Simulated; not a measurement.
Reactions of `CC[Si](N)(O)F`.

Gas-phase electronic energies from the program, PBE0-D4/def2-TZVP geometries. CBS: MP2 limit from def2 TZ/QZ plus the TZ coupled-cluster correction, frozen cores. This one scheme is used for every species. Double bonds are as drawn, so ΔE can hold a change between cis and trans. Functionals use def2-TZVPP. B3LYP here is the variant with VWN-RPA as its local correlation; programs differ in this. def2 core potentials past Kr. For Br, In, Te outer-core shells are correlated without core-valence functions, which leaves a few kJ/mol of doubt a bond. Scalar relativity is left out up to krypton. One conformer a species, not always the lowest.

| reaction | MP2/CBS(def2) (kJ/mol) | CCSD/CBS(def2) (kJ/mol) | ωB97M-V (kJ/mol) | B3LYP-D4 (kJ/mol) |
| --- | --- | --- | --- | --- |
| `CC[Si](N)(O)F` + `FC1(Br)C=C1` → `CC[Si](N)(O)Br` + `FC1(F)C=C1` | 58 | 52 | 46 | 52 |
| `CC[Si](N)(O)F` + `NB(O)O` → `COB(N)O` + `C[Si](N)(O)F` | 45 | 40 | 38 | 34 |
| `CC[Si](N)(O)F` + CH₃NH₂ → `N[SiH](O)F` + ethylmethylamine | 60 | 59 | 61 | 59 |
| `CC[Si](N)(O)F` + `[OH][In]([Cl])[Cl]` → `N[Si](O)(O)F` + `C[CH2][In]([Cl])[Cl]` | -94 | -92 | -87 | -88 |
| `CC[Si](N)(O)F` + `F/C=C/[SiH3]` → `N[Si](O)(F)F` + `CC/C=C/[SiH3]` | -208 | -203 | -186 | -186 |
| `CC[Si](N)(O)F` + `NC[SiH2]F` → `C[SiH](F)CN` + `C[Si](N)(O)F` | -66 | -64 | -66 | -64 |
| `CC[Si](N)(O)F` + `OB(O)[TeH]` → `CC[Te]B(O)O` + `N[SiH](O)F` | 19 | 27 | 36 | 32 |
| `CC[Si](N)(O)F` + `CO[Si]N` → `N[Si](N)(O)F` + `CC[Si]OC` | 57 | 54 | 58 | 56 |
| `CC[Si](N)(O)F` + `ClCC1=C[SiH2]1` → `CC[SiH](O)F` + `NC1=C(CCl)[SiH2]1` | 97 | 102 | 95 | 86 |
| `CC[Si](N)(O)F` + NH₃ → `CCN` + `N[SiH](O)F` | 80 | 75 | 77 | 75 |

Question: Give the CCSD(T)/CBS values in the same order. (An estimate is asked.)

Answer: The calculation gave: 53, 41, 59, -89, -200, -64, 25, 55, 100, 76 kJ/mol.

Largest T1 diagnostic: 0.014, for `[OH][In]([Cl])[Cl]`.

Wall-clock times of runs on species here (4 to 15 atoms): PBE0-D4/def2-TZVPP single point (28 runs), 0.46 to 18 s each on 2 to 4 threads, plus one NVIDIA H100 GPU for 3 of the runs; PBE0-D4/def2-TZVP vibrational analysis (22 runs), 7.5 s to 3.5 min each on 2 to 4 threads, plus one NVIDIA H100 GPU for one of the runs. They ran on various AMD EPYC, Arm Neoverse and Intel Xeon processors (where recorded). Some hosts and some GPUs were shared, and the program was a development build.
